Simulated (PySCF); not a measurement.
Property card for `CC(C)N1[SiH2]CC[SiH2]1`

C5H15NSi2.
Bonds: C1–C2, C2–C3, C2–N4, N4–Si5, Si5–C6, C6–C7, C7–Si8, N4–Si8. Hydrogens: H9, H10, H11 on C1; H12 on C2; H13, H14, H15 on C3; H16, H17 on Si5; H18, H19 on C6; H20, H21 on C7; H22, H23 on Si8.

Some functional groups and rings: Si–H bond and C–Si bond.

**PBE0-D3(BJ)/def2-SVP geometry optimisation, gas phase (PySCF)**

```
Point group                  : C1
Rotational constants A, B, C : 2.193, 1.064, 0.866 GHz
```

From PBE0/def2-SVPD ground state, ΔSCF and vertical TDDFT (core frozen in the response) (PySCF):

```
Dipole moment                                                     : 0.03 D
HOMO energy                                                       : -6.69 eV
LUMO energy                                                       : 0.37 eV
HOMO–LUMO gap                                                     : 7.06 eV
Lowest singlet excitation                                         : 5.85 eV (212 nm, f = 0.009)
Strongest line among the 10 lowest singlet transitions            : S10 at 7.54 eV (164 nm, f = 0.031)
Lowest triplet excitation (Tamm–Dancoff)                          : 5.64 eV
Static isotropic polarisability                                   : 117.7 au
Vertical ionisation energy                                        : 8.31 eV
Electronic spatial extent ⟨r²⟩ about the centre of nuclear charge : 1544 bohr²
```

**B97-2/pcSseg-1 ground state and GIAO shieldings, non-relativistic (PySCF)**

```
13C chemical shifts (computed TMS as zero) by class         : 47.9 (C2), 25.9 (C1/C3), 6.9 (C6/C7) ppm
1H chemical shifts (computed TMS as zero) by class          : 4.71 (H16/H17/H22/H23), 3.14 (H12), 1.24 (H9/H10/H11/H13/H14/H15), 1.01 (H18/H19/H20/H21) ppm
Isotropic shieldings of nuclei other than C and H, by class : 222 (N4), 382 (Si5/Si8) ppm
```

delta-SCF UKS SCAN, pcX-2 on the ionised atom, pcseg-1 elsewhere, spin-free X2C; 2p3/2 from a spin–orbit splitting computed afterwards within the 2p shell (PySCF):

```
Core binding energies : Si2p3/2 106.4 (Si5/Si8), C1s 290.0 (C6/C7), C1s 290.3 (C1/C3), C1s 291.4 (C2), N1s 403.4 (N4), Si1s 1846.2 (Si5/Si8) eV
```

Monoisotopic mass (most abundant isotopes): 145.0743 u.

The polarisability is 17.43 Å³ as a volume (1 au = 0.148185 Å³), or 1.47 au for each of the 80 electrons. The ΔSCF ionisation energy exceeds −ε(HOMO) by 1.62 eV with PBE0. The 10 singlets span 5.85 to 7.54 eV, and their oscillator strengths add up to 0.09. The vertical singlet–triplet gap S1 − T1 is 0.21 eV (TDDFT singlet less Tamm–Dancoff triplet; S1: HOMO→LUMO, weight 0.67; T1: HOMO→LUMO, weight 0.53, beside HOMO→LUMO+1, weight 0.38).

One conformer (not necessarily the lowest) at the PBE0-D3(BJ)/def2-SVP geometry, without solvent or vibrations. NMR classes are plain means over equivalent atoms (diastereotopic ones count apart unless rotation or inversion swaps them), as if these changed places fast; in this geometry the members of some classes differ.

For the geometry optimisation (PBE0-D3(BJ)/def2-SVP), hardware: Arm Neoverse N1, one thread, on a shared host. Cost: 5.0 min wall, 0.89 GiB resident at most.
